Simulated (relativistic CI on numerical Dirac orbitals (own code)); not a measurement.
# Lv⁵⁹⁺: q coefficients and field-shift factors

These numbers are calculated, not measured: Dirac-Coulomb-Breit CI, orbitals from a KLI potential per configuration, derivatives by finite differences, unscaled Slater integrals, QED left out (own radial code, finite nucleus).

Configurations in the expansion (outside the closed core [Ar] 3d10): 4s2 4p6 4d10 4f11, 4s2 4p6 4d9 4f12, 4s2 4p6 4d8 4f13, 4s2 4p6 4d10 4f10 5s, 4s2 4p6 4d10 4f9 5s2, 4s2 4p5 4d10 4f12, 4s2 4p4 4d10 4f13, 4s 4p6 4d10 4f12. Levels of other configurations are missing.

With x = (α/α₀)² − 1 an excitation energy changes as ω = ω₀ + qx; K = 2q/ω₀ is the relative enhancement. Terms are leading LS components, so labels can repeat. The field-shift factor is F = δν/δ⟨r²⟩ for the transition from the lowest level.

Lowest level 4s2 4p6 4d10 4f11 4I°_15/2.

| Level | ω₀ (cm⁻¹) | q (cm⁻¹) | F (GHz/fm²) |
| --- | --- | --- | --- |
| 4s2 4p6 4d10 4f11 2G°_9/2 | 50621 | 1346 | 4.64 |
| 4s2 4p6 4d10 4f11 2H°_11/2 | 73997 | 3220 | 8.24 |
| 4s2 4p6 4d10 4f11 2P°_3/2 | 84689 | 4234 | 9.15 |
| 4s2 4p6 4d10 4f11 2D°_5/2 | 153119 | 9628 | 18.4 |
| 4s2 4p6 4d10 4f11 2F°_7/2 | 191200 | 14170 | 25.3 |
| 4s2 4p6 4d10 4f11 4I°_13/2 | 365233 | 349700 | 189 |
| 4s2 4p6 4d10 4f11 2H°_9/2 | 414527 | 351800 | 194 |
| 4s2 4p6 4d10 4f11 2H°_11/2 | 427190 | 348900 | 195 |
| 4s2 4p6 4d10 4f11 4F°_7/2 | 432538 | 352500 | 196 |
| 4s2 4p6 4d10 4f11 2K°_15/2 | 437171 | 339300 | 193 |
| 4s2 4p6 4d10 4f11 4S°_3/2 | 441850 | 355400 | 198 |
| 4s2 4p6 4d10 4f11 4G°_9/2 | 465980 | 354800 | 201 |
| 4s2 4p6 4d10 4f11 2D°_5/2 | 472100 | 350800 | 199 |
| 4s2 4p6 4d10 4f11 2P°_1/2 | 489069 | 354300 | 202 |
| 4s2 4p6 4d10 4f11 2I°_13/2 | 494713 | 344700 | 201 |
| 4s2 4p6 4d10 4f11 2I°_11/2 | 502550 | 343200 | 200 |
| 4s2 4p6 4d10 4f11 2L°_17/2 | 510701 | 336600 | 200 |
| 4s2 4p6 4d10 4f11 4D°_3/2 | 517309 | 354600 | 206 |
| 4s2 4p6 4d10 4f11 2F°_5/2 | 525091 | 357400 | 208 |
| 4s2 4p6 4d10 4f11 4D°_7/2 | 525404 | 360300 | 209 |
| 4s2 4p6 4d10 4f11 2H°_9/2 | 573335 | 353100 | 212 |
| 4s2 4p6 4d10 4f11 2G°_7/2 | 626626 | 349500 | 215 |
| 4s2 4p6 4d10 4f11 2F°_5/2 | 733423 | 353100 | 228 |

At this charge energies of transitions that change n are usually good to better than 1 %, and those within a shell (Δn = 0) to a few per cent.

Question: Which transition from the lowest level has the largest |K|?

Answer: 4s2 4p6 4d10 4f11 4I°_13/2 at 365233 cm⁻¹, K = 1.91.
